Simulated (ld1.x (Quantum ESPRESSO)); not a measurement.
Scattering properties, TM semilocal potential for Ce

Ce, norm-conserving Troullier–Martins (semilocal form), made with ld1.x (Quantum ESPRESSO) 7.5 (PBEsol, scalar-relativistic). Core [Kr] 4d10, reference 4f1 5s2 5p6 5d1 6s1.5 6p0 (charge +0.5). Waves: 5s (bound): rc 1.55 bohr; 5p (bound): rc 1.70 bohr; 4f (bound): rc 1.80 bohr; 5d (bound): rc 3.35 bohr. Local part: the d channel. Core correction: a·sin(br)/r model core inside 1.20 bohr.

Occupied shells without a wave of their own: 6s. They enter only through the test configuration that unscreens the potential, and ld1.x also counts them in the model core charge.

The phase is arctan(r·u′/u) with u = r·R(r), unwrapped; energies in Ry, scanned from -5 to 5 Ry. A pole is an energy at which the radial function vanishes at the test radius. The pseudo phase is shifted by a multiple of π to meet the all-electron one at the reference energy, and phase errors are pseudo minus all-electron; the curves can meet again beyond the range given. Levels narrower than the energy grid can be missing from the lists of poles.

Q: For each channel, where are the poles, and over which energies does the pseudopotential scatter like the atom?

A:

```csv
channel,radius (bohr),reference energy (Ry),"poles, all-electron","poles, pseudo",unbroken range about the reference energy with phases within 0.05 rad,phase error 1 Ry above the reference energy (rad)
s,3.65,-3.19,"-3.18, 0.94","-3.18, 0.89",below 2.4,-0.000
p,3.65,-1.91,"-1.86, 1.80","-1.86, 1.74",below 3.3,-0.001
d,3.65,-0.42,"-0.07, 3.39","-0.07, 3.31",below 4.9,+0.000
f,3.65,-0.61,"-0.59, 1.93","-0.59, 2.11",below 0.5,+0.031
```

ld1.x takes every shell without a wave as core, so the model core holds the 6s electrons as well and exchange and correlation see them twice. This cancels in the reference configuration, but the file is broken for other ones, and its errors say nothing about a proper core correction.

Phases in the p channel:

| E (Ry) | all-electron | pseudo |
| --- | --- | --- |
| -5.00 | 1.438 | 1.438 |
| -4.74 | 1.434 | 1.434 |
| -4.48 | 1.429 | 1.429 |
| -4.22 | 1.424 | 1.424 |
| -3.96 | 1.418 | 1.418 |
| -3.70 | 1.411 | 1.411 |
| -3.44 | 1.403 | 1.403 |
| -3.18 | 1.393 | 1.393 |
| -2.92 | 1.380 | 1.380 |
| -2.66 | 1.363 | 1.363 |
| -2.40 | 1.334 | 1.334 |
| -2.14 | 1.254 | 1.254 |
| -1.88 | -1.528 | -1.528 |
| -1.62 | -1.748 | -1.748 |
| -1.36 | -1.802 | -1.802 |
| -1.10 | -1.849 | -1.849 |
| -0.84 | -1.909 | -1.910 |
| -0.58 | -2.002 | -2.004 |
| -0.32 | -2.174 | -2.179 |
| -0.06 | -2.584 | -2.603 |
| 0.20 | -3.495 | -3.532 |
| 0.46 | -4.161 | -4.181 |
| 0.72 | -4.421 | -4.433 |
| 0.98 | -4.546 | -4.554 |
| 1.24 | -4.619 | -4.626 |
| 1.50 | -4.669 | -4.676 |
| 1.76 | -4.708 | -4.715 |
| 2.02 | -4.740 | -4.748 |
| 2.28 | -4.771 | -4.780 |
| 2.54 | -4.802 | -4.814 |
| 2.80 | -4.837 | -4.854 |
| 3.06 | -4.881 | -4.908 |
| 3.32 | -4.943 | -4.991 |
| 3.58 | -5.047 | -5.152 |
| 3.84 | -5.267 | -5.589 |
| 4.10 | -5.913 | -6.726 |
| 4.36 | -6.996 | -7.360 |
| 4.62 | -7.427 | -7.568 |
| 4.88 | -7.589 | -7.664 |

Timing: the run behind this took 2.9 s on one thread (processor not recorded).
